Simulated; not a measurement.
`[CH3][SnH2][SiH2]S` + H₂ → `[CH3][SnH2][SiH3]` + H₂S  (hydrogenolysis of the Si–S bond)

Calculated with an electronic-structure code (gas phase, PBE0-D4/def2-TZVP geometries, no zero-point term in ΔE). CCSD(T)/CBS adds triple-zeta CCSD(T) − MP2 to the extrapolated MP2 energy (def2 sets, frozen cores). This one scheme is used for every species. DFT in def2-TZVPP. def2 core potentials past Kr. For Sn outer-core shells are correlated without core-valence functions, which leaves a few kJ/mol of doubt a bond. One conformer a species, not always the lowest.

| level | ΔE (kcal/mol) |
| --- | --- |
| r2SCAN-D4 | 9.5 |
| PBE0 | 7.4 |

Q: What does CCSD(T)/CBS give? (Estimate.)

A: The calculation gave: +8.8 kcal/mol. The listed levels differ from it by 0.7, -1.4 kcal/mol.

Largest T1 diagnostic among the species: 0.012.

In def2-TZVPP, CCSD(T) changes the Hartree–Fock value by +4.5 kcal/mol (the triples alone add +1.3 kcal/mol) and MP2 changes it by +7.1 kcal/mol. The D4 term adds +2.7 kcal/mol with B3LYP and +1.5 kcal/mol with PBE0; it sums over pairs of atoms, weighted by their polarisabilities, and B3LYP, whose exchange is more repulsive, gets the larger term.

B3LYP here is the variant with VWN-RPA as its local correlation; programs differ in this.

CCSD(T)/CBS has its own doubt, a few kJ/mol and more with outer-core shells, so smaller differences from it don't rank the levels.

Wall-clock times of runs on species here (2 to 12 atoms): PBE0-D4/def2-TZVPP single point (4 runs), 0.05 to 3.6 s each; r2SCAN-D4/def2-TZVPP single point (4 runs), 0.2 to 5.5 s each; PBE0-D4/def2-TZVP relaxation (4 runs), 0.15 to 47 s each; CCSD(T)/def2-TZVPP single point (4 runs), 0.1 s to 4 min each. They ran on 2 to 4 threads of Arm Neoverse V2 (where recorded). Some hosts were shared, so the times are rough. The program was a development build.
